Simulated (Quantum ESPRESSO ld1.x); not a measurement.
Values are calculated unless marked as measured or tabulated.
Fr14+, configuration [Xe] 4f14 5d5 (the NIST ground configuration).

Level of theory: non-relativistic Kohn-Sham, LDA (Slater exchange, VWN5 correlation), spin-unpolarised, spherical densities, point nucleus; relativity is left out, which matters for an element this heavy (ld1.x of Quantum ESPRESSO 7.5).

Energy parts (eV):
| part | energy |
|---|---|
| total | -609800.25 |
| kinetic | 609630.94 |
| electron-nucleus | -1430386.22 |
| Hartree | 221275.40 |
| exchange-correlation | -10320.36 |

Orbitals (lengths in bohr, moments of r in powers of bohr; <r^-3> diverges for s and p1/2):
orbital  occ.  eigenvalue (eV)  <r^-3>
1s          2       -89597.548       -
2s          2       -15539.743       -
2p          6       -15014.510   23610
3s          2        -4004.720       -
3p          6        -3750.452    5272
3d         10        -3274.340   952.7
4s          2        -1140.771       -
4p          6        -1026.112    1322
4d         10         -812.891   216.9
4f         14         -519.915   53.34
5s          2         -408.698       -
5p          6         -364.816   321.8
5d          5         -287.821   46.05
6s          0         -202.909       -
6p          0         -185.015   110.1

The highest occupied level is 5d at -287.82 eV. The density falls to 0.001 e/bohr^3 at r = 2.07 bohr. For comparison, the ionisation energy in NIST's Atomic Spectra Database is 293 eV (theoretical). In exact Kohn-Sham theory the highest level is minus the ionisation energy, but local and semilocal functionals leave it too shallow, through self-interaction and a potential that decays too fast; potentials with the right tail come closer.

Beside tabulated values, note that spin-unpolarised runs miss the spin-polarisation part of the exchange energy of open shells.

Run time: the run behind this took 1.5 s (wall time) on one thread (processor not recorded).
